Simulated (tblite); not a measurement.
Run record: molecular-dynamics run, `CC(C)(C)[SiH3]`.

Computed with GFN2-xTB (tblite), gas phase: Langevin dynamics at 400 K from the optimised GFN2-xTB geometry, time step 0.5 fs, friction 0.01 fs⁻¹, 2000 steps. A driver script takes a list of jobs; this job's settings line and coordinates (Å) are shown. «temperature» is in K, «steps» counts time steps and «every» is the stride of the printed frames; «frames» go on to single points.

Command:
```bash
OMP_NUM_THREADS=1 python probes_run.py task.json out
```

Input:
```
{"job": {"kind": "md", "xc": "GFN2-xTB", "basis": "xTB", "temperature": 400, "steps": 2000, "every": 50, "frames": 5}, "charge": 0, "multiplicity": 1}
C     -0.525659    -0.841714     1.206027
C     -0.082896    -0.034245    -0.015144
C     -0.069833    -0.956610    -1.235211
C     -1.096089     1.085641    -0.257040
Si     1.661835     0.703661     0.278361
H     -1.517496    -1.264983     1.043797
H     -0.568000    -0.213192     2.093680
H      0.163142    -1.661805     1.400259
H      0.224046    -0.413206    -2.131335
H     -1.061580    -1.377102    -1.405070
H      0.625798    -1.781396    -1.091877
H     -2.090464     0.670531    -0.424640
H     -1.150033     1.753749     0.600387
H     -0.824907     1.673896    -1.131706
H      1.622776     1.584042     1.447984
H      2.613084    -0.384735     0.512995
H      2.069276     1.469498    -0.901375
```

**Question.** What does the run print? One trajectory will do; the random numbers aren't given.

**Answer.** 
```
t/fs     T/K      E/eV
    0.0   345.3   -446.58685
   25.0   218.4   -445.95396
   50.0   234.4   -445.86584
   75.0   399.2   -445.86585
  100.0   425.7   -445.97937
  125.0   459.7   -445.81509
  150.0   400.2   -445.88310
  175.0   380.3   -445.81546
  200.0   374.3   -445.59787
  225.0   292.9   -445.53430
  250.0   351.7   -445.85497
  275.0   386.6   -446.00633
  300.0   450.9   -446.07030
  325.0   392.5   -445.73014
  350.0   407.6   -445.88638
  375.0   437.6   -445.92779
  400.0   465.7   -445.83232
  425.0   432.2   -445.76845
  450.0   371.2   -445.76075
  475.0   512.7   -445.80312
  500.0   418.2   -445.66457
  525.0   440.2   -445.92380
  550.0   362.3   -445.77833
  575.0   424.1   -445.83908
  600.0   356.2   -445.61051
  625.0   349.3   -445.78876
  650.0   318.6   -445.87971
  675.0   414.1   -446.03582
  700.0   267.2   -445.74350
  725.0   323.3   -445.96477
  750.0   331.1   -446.03964
  775.0   344.1   -446.02442
  800.0   304.2   -445.54996
  825.0   371.0   -445.63281
  850.0   500.0   -445.97097
  875.0   381.1   -445.79923
  900.0   447.3   -445.69439
  925.0   401.6   -445.57385
  950.0   466.1   -445.95698
  975.0   336.0   -445.76573
 1000.0   349.6   -445.85917
```

E is the potential energy; T comes from the kinetic energy over all 3N coordinates.

**Question.** Sum up the printed frames.

**Answer.** 41 frames over 1000 fs. T runs from 218 K (25 fs) to 513 K (475 fs), with a mean of 382 K over all frames and 376 K from 500 fs on. E starts at -446.587 eV, peaks 1.053 eV above that at 225 fs, and averages 0.773 eV above it from 500 fs on.

**Question.** Give the last frame.

**Answer.** 1.01 Å rms from the start after alignment:
```
atom  x, y, z in Å  |  force x, y, z in eV/Å
C1     -1.648    1.360    2.173    0.797  -0.652   2.400
C2     -1.180    0.938    0.844    1.633   0.230  -2.971
C3     -0.517   -0.463    0.865    1.513   0.730   0.722
C4     -2.278    0.697   -0.194    0.342  -0.709  -1.905
Si5    -0.024    2.412    0.244   -0.212  -0.688  -0.147
H6     -2.112    0.447    2.558   -0.642   0.546   0.600
H7     -2.271    2.257    2.234    0.014  -0.501  -0.235
H8     -0.743    1.538    2.872   -1.236  -0.137  -0.974
H9      0.081   -0.720   -0.003   -0.376   0.338  -0.582
H10    -1.250   -1.217    1.001   -0.690  -0.657   0.135
H11     0.227   -0.600    1.654   -0.188   0.364   0.443
H12    -2.812   -0.208    0.085   -0.629   0.264   0.235
H13    -2.956    1.515   -0.431    0.086  -0.006   0.412
H14    -1.842    0.365   -1.228   -0.306   0.842   1.659
H15     1.045    2.625    1.203    0.202  -0.090   0.132
H16     0.500    2.354   -1.118    0.075  -0.301  -0.028
H17    -0.843    3.596    0.230   -0.383   0.429   0.104
```

**Question.** Estimate the wall time. Hardware: an Intel Xeon at 2.50 GHz with one thread, on a shared host. And the peak memory of the process?

**Answer.** About 33 s, with 0.18 GiB resident at the peak, the Python interpreter and its libraries included.
